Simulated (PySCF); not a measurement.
Unrelated species, one level of theory. Method used: PySCF, TDDFT wB97X-D/def2-SVPD, vertical, gas phase, core orbitals frozen in the response. Geometries: GFN2-xTB; one conformer of each isolated species. Triplets are in the Tamm–Dancoff approximation. 'Strongest' means the level of largest summed f among the lowest 8 singlets; it needn't be the same kind of state in each.

**Question.** Rank by computed LUMO energy, highest first.
A. `COCS[C@]12C[C@H]1C2`
B. `C#C/C=C\C#N`
C. `CO[SiH2]OCC(=O)O`
D. `O=Cc1cpccp1`
E. `N#CC[C@]1(F)C=C[SiH2]1`

**Answer.** A (2.04 eV), C (1.44 eV), E (0.89 eV), B (-0.67 eV), D (-1.38 eV).

```json
{"SMILES": "COCS[C@]12C[C@H]1C2", "LUMO (eV)": "2.04", "α (au)": "91.9", "strongest (eV)": "6.83", "f (strongest)": "0.14", "gap (eV)": "10.50", "S1 mainly": "H→L (69%)"}
{"SMILES": "CO[SiH2]OCC(=O)O", "LUMO (eV)": "1.44", "α (au)": "75.1", "strongest (eV)": "8.16", "f (strongest)": "0.08", "gap (eV)": "11.05", "S1 mainly": "H-3→L (49%)"}
{"SMILES": "N#CC[C@]1(F)C=C[SiH2]1", "LUMO (eV)": "0.89", "α (au)": "82.6", "strongest (eV)": "7.43", "f (strongest)": "0.16", "gap (eV)": "11.02", "S1 mainly": "H→L (83%)"}
{"SMILES": "C#C/C=C\\C#N", "LUMO (eV)": "-0.67", "α (au)": "64.2", "strongest (eV)": "5.09", "f (strongest)": "0.33", "gap (eV)": "8.87", "S1 mainly": "H-1→L (96%)"}
{"SMILES": "O=Cc1cpccp1", "LUMO (eV)": "-1.38", "α (au)": "111.1", "strongest (eV)": "5.27", "f (strongest)": "0.37", "gap (eV)": "7.77", "S1 mainly": "H-1→L (59%)"}
```

H and L stand for HOMO and LUMO.

Time and hardware: 5 timed runs behind this (TDDFT wB97X-D/def2-SVPD; inputs of 9 to 18 atoms) needed 23 s to 2.8 min of wall time each (median 62 s), on one thread of various Arm Neoverse and Intel Xeon processors (where recorded). Some hosts were shared, so the times are rough.
